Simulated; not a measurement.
Saddle point of CH11NOSi, closed shell (CH₆Si ([CH3][SiH3]) + H₂O + NH₃ → CH₇NSi ([CH3][SiH2][NH2]) + H₂O + H₂; bonds formed: Si1–N7, H2–H8, H6–O9; bonds broken: Si1–H2, H6–N7, H8–O9), PBE0-D4/def2-TZVP structure:

| atom | x (Å) | y (Å) | z (Å) |
| --- | --- | --- | --- |
| Si1 | -0.4171 | -0.9791 | -0.3577 |
| H2 | 0.2481 | -0.4046 | 1.3582 |
| H3 | -0.7351 | -1.4239 | -1.7756 |
| H4 | -0.2357 | -2.2946 | 0.3067 |
| C5 | -1.8440 | 0.1557 | 0.0469 |
| H6 | 1.3401 | 0.7632 | -0.1617 |
| N7 | 1.1769 | -0.1499 | -0.8745 |
| H8 | 0.6308 | 0.5139 | 1.3054 |
| O9 | 1.1629 | 1.5690 | 0.8944 |
| H10 | -2.6585 | 0.0463 | -0.6719 |
| H11 | -2.2099 | -0.0437 | 1.0556 |
| H12 | -1.4965 | 1.1925 | 0.0344 |
| H13 | 1.9559 | -0.7891 | -0.7442 |
| H14 | 1.1507 | 0.0991 | -1.8582 |
| H15 | 1.9314 | 1.7455 | 1.4422 |

Energies are electronic, without zero-point energy. Barriers and step energies count from the start structure reached by relaxing down the imaginary mode; all methods use the PBE0-D4 structures, on which another method's saddle can fall below an end. Program: an electronic-structure code. Basis: def2-TZVPP, with def2-QZVPP for the basis limit. Cores are frozen in the correlated methods. B3LYP uses VWN-RPA correlation. Extrapolation: Hartree–Fock as exp(−7.88 √X), correlation as X^−2.97.

```csv
method,barrier (kcal/mol),step energy (kcal/mol)
SPW92,?,-1.92
PBE-D4,?,-2.25
BLYP-D4,36.28,-3.28
r2SCAN-D4,34.66,-3.48
B97M-V,40.07,-1.78
PBE0-D4,36.82,-2.16
B3LYP-D4,40.20,-2.92
r2SCAN0-D4,38.50,-3.11
BHLYP-D4,46.44,-2.67
CAM-B3LYP-D4,41.35,-2.69
wB97X-V,42.56,-2.68
wB97M-V,41.98,-3.03
B2PLYP,43.46,-2.63
PBE-QIDH,40.91,-2.76
RPA on PBE,?,-2.41
HF,64.97,-0.93
MP2,41.44,-4.38
CCSD,47.62,-2.26
CCSD(T),44.17,-2.77
```

Fill in the withheld barriers. (To be estimated.)

The calculation gives: RPA on PBE 44.53; SPW92 19.82; PBE-D4 31.85 kcal/mol. Each is the energy of the saddle less that of the start structure, by the same method.

For comparison, the barrier by CCSD(T) at an estimated basis limit (MP2 extrapolated from triple and quadruple zeta, plus CCSD(T) − MP2 in triple zeta) is 43.36 kcal/mol.

No T1 diagnostic of these runs exceeds 0.012.

Labels in which every atom is bracketed show which atoms are joined, not bond orders.

For scale, one of the runs: CCSD(T)/def2-TZVPP, 289 basis functions, launched by `dft run in.yaml --threads 8 --pin off --events-out ev --progress --plain --max-ram 19148MiB`. Hardware: 8 CPU threads of an Arm Neoverse V1, shared host. Wall time 2.4 min; peak host memory 9.1 GiB.
